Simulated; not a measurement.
Q: All-electron atom: Pa1.5+ in [Rn] 5f2 7s1.5 (fractional occupations, a model configuration). Calculated with a radial shooting solver on a logarithmic mesh with Libxc functionals: Dirac Kohn-Sham, BLYP, spin-unpolarised, spherical densities, point nucleus; open shells are shared between the two j in proportion to 2j + 1. Some entries of the table are withheld. Estimate them.

orbital,occ.,eigenvalue (hartree),<r> (bohr),<r^2> (bohr^2)
1s1/2,2,-4145.830,0.01386,0.0002695
2s1/2,2,-771.3323,0.05744,0.003980
2p1/2,2,-743.3534,0.04659,0.002750
2p3/2,4,-610.0083,0.05669,0.003917
3s1/2,2,-194.2121,0.1495,0.02575
3p1/2,2,-181.5392,0.1406,0.02317
3p3/2,4,-150.9047,0.1588,0.02931
3d3/2,4,-130.8262,0.1370,0.02203
3d5/2,6,-124.5785,0.1424,0.02367
4s1/2,2,-49.37732,0.3256,0.1198
4p1/2,2,-43.69580,0.3242,0.1198
4p3/2,4,-35.75415,0.3606,0.1477
4d3/2,4,-26.70180,0.3579,0.1477
4d5/2,6,-25.23800,0.3689,0.1566
4f5/2,6,(1),0.3597,(2)
4f7/2,8,(3),0.3652,(4)
5s1/2,2,-11.16154,0.6824,0.5208
5p1/2,2,-8.98013,0.7115,0.5686
5p3/2,4,-7.13010,0.7910,0.7024
5d3/2,4,-3.94881,0.8917,(5)
5d5/2,6,-3.67648,0.9203,(6)
6s1/2,2,(7),1.509,2.541
6p1/2,2,-1.43062,1.687,3.197
6p3/2,4,-1.12541,1.915,4.122
5f5/2,0.857143,-0.47641,1.525,2.884
7s1/2,1.5,-0.45813,3.652,14.85
5f7/2,1.14286,-0.44980,1.570,3.068

A: 
(1) 4f5/2 eigenvalue (hartree): -13.35150
(2) 4f5/2 <r^2> (bohr^2): 0.1519
(3) 4f7/2 eigenvalue (hartree): -12.97421
(4) 4f7/2 <r^2> (bohr^2): 0.1564
(5) 5d3/2 <r^2> (bohr^2): 0.9036
(6) 5d5/2 <r^2> (bohr^2): 0.9625
(7) 6s1/2 eigenvalue (hartree): -2.05594

Timing: the calculation behind this took 0.23 s of wall time on one thread (processor not recorded).
